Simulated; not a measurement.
Species: Th88+. Configuration: [He]. Method: scalar-relativistic Kohn-Sham, PBE, spin-polarised, spherical densities, finite nucleus; Fermi nuclear charge, rms radius 5.7848 fm; computed with a radial shooting solver on a logarithmic mesh with Libxc functionals.

Unscreened Slater integrals over Kohn-Sham orbitals (cm^-1). They are taken over the spin-up orbitals. Empty in this configuration: 2s.

\begin{tabular}{lr}
integral & value \\ \hline
F0(1s,1s) & 1.4992e+07 \\
F0(1s,2s) & 5006500 \\
G0(1s,2s) & 554340 \\
F0(2s,2s) & 3504400 \\
\end{tabular}

Run time: the calculation behind this took 0.05 s on one thread (processor not recorded).
